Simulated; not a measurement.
Ac35+, 54 electrons, occupied as [Kr] 4d10 4f8. Calculated with a radial shooting solver on a logarithmic mesh with Libxc functionals: scalar-relativistic Kohn-Sham, r2SCAN, spin-polarised, spherical densities, finite nucleus; open shells are filled with parallel spins first (spin-orbit coupling, left out, can overturn this in heavy ions); meta-GGA in the generalised Kohn-Sham scheme; Fermi nuclear charge, rms radius 5.6697 fm.

Normalised radial functions P(r) = r R(r), r in bohr:

r	4d up	4f up
0.001487	0.0002	0.0000
0.00189	0.0003	0.0000
0.002403	0.0005	0.0000
0.003079	0.0010	0.0000
0.003914	0.0019	0.0000
0.004976	0.0037	0.0000
0.006326	0.0069	0.0001
0.008042	0.0128	0.0002
0.01031	0.0241	0.0004
0.0131	0.0440	0.0009
0.01665	0.0786	0.0022
0.02117	0.1372	0.0051
0.02713	0.2356	0.0118
0.03449	0.3808	0.0261
0.04384	0.5816	0.0556
0.05574	0.8249	0.1136
0.07085	1.0585	0.2202
0.0908	1.1776	0.4085
0.1154	1.0261	0.6870
0.1467	0.4984	1.0534
0.1865	-0.3642	1.4485
0.239	-1.3156	1.7604
0.3039	-1.8684	1.8221
0.3863	-1.7956	1.5702
0.4911	-1.2329	1.0852
0.6243	-0.5890	0.5689
0.8	-0.1743	0.2009
1.017	-0.0311	0.0459

4d up: eigenvalue -1766.2 eV, 1 radial node at r = 0.170 bohr, <r> = 0.353 bohr, 90 % of the charge inside 0.517 bohr. 4f up: eigenvalue -1441.1 eV, 0 radial nodes, <r> = 0.336 bohr, 90 % of the charge inside 0.507 bohr.

The run behind this needed 0.19 s of wall time on one thread (processor not recorded).
